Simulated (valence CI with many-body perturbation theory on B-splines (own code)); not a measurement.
The numbers below are computed, except where a source is named.
# Sensitivity of CI+MBPT for Fm LXXVIII

Level of theory: configuration interaction combined with many-body perturbation theory (CI+MBPT): five valence electrons over a frozen Dirac-Fock core [Ar], a basis of 6 s, 6 p, 5 d, 5 f, 1 g functions for each j, with the one-electron correlation potential Σ1 (screened to all orders), the two-electron term Σ2, the three-electron term Σ3, Breit, model QED; selected single and double excitations, second order for the rest, scaled by the run's own slope (own B-spline code, finite nucleus).

No measured spectrum was set against this ion. As an estimate, large intervals hold to a few tenths of a per cent, small ones and those within an open d or f shell to about a per cent. Only levels of the ground parity were solved; by the run's estimate the other parity begins above the list, which can be wrong where configurations are misplaced.

The reference run has the lowest level (3d3/2^4 3d5/2) J=5/2 and an ionisation energy of 10156.2 eV. Its largest variational space holds 9999 state functions.

Levels are named by their leading jj configuration (3d3/2^4 stands for four electrons in 3d with j = 3/2), which in mixed levels can hold well under half, so a name can repeat and another be missing. Letters in brackets count levels of one name in rising energy.

Changed runs:
A. orbitals per symmetry with explicit Σ2 and valence Breit (the others get mean screening factors) 5 → 4
B. factor on the speed of light 1 → 10; QED terms on → off
C. highest l in the core sums 6 → 3
D. correlating orbitals by l 3 3 3 3 1 → 2 2 1 1 0; natural orbitals for correlation on → off (bad on purpose)

Excitation energies of the reference run in cm⁻¹, and shifts in cm⁻¹:

| Level | Reference | A | C | D |
| --- | --- | --- | --- | --- |
| (3d3/2^3 3d5/2^2) J=5/2 [a] | 2224920 | -45 | +502 | -2032 |
| (3d3/2^3 3d5/2^2) J=11/2 | 2340260 | -114 | +999 | -1733 |
| (3d3/2^3 3d5/2^2) J=7/2 [a] | 2344070 | -57 | +506 | -1149 |
| (3d3/2^3 3d5/2^2) J=3/2 [a] | 2381340 | -8.3 | +182 | -623 |
| (3d3/2^3 3d5/2^2) J=9/2 | 2425010 | -66 | +651 | -658 |
| (3d3/2^3 3d5/2^2) J=5/2 [b] | 2483730 | -37 | +189 | +246 |
| (3d3/2^3 3d5/2^2) J=7/2 [b] | 2529380 | -23 | +372 | +283 |
| (3d3/2^3 3d5/2^2) J=1/2 | 2561330 | +2.2 | -63 | +880 |
| (3d3/2^3 3d5/2^2) J=3/2 [b] | 2779470 | +91 | -485 | +3048 |
| Ionisation energy (eV) | 10156.2 | +0.0013 | +0.8 | -0.7 |

Run B ends with another lowest level, (3d3/2^2 3d5/2^3) J=5/2, and an ionisation energy of 10205.0 eV.

Timing: 5 timed runs behind this needed 14 to 23 s of wall time each (median 18 s), on one thread of Arm Neoverse V1. The hosts were shared with other jobs.
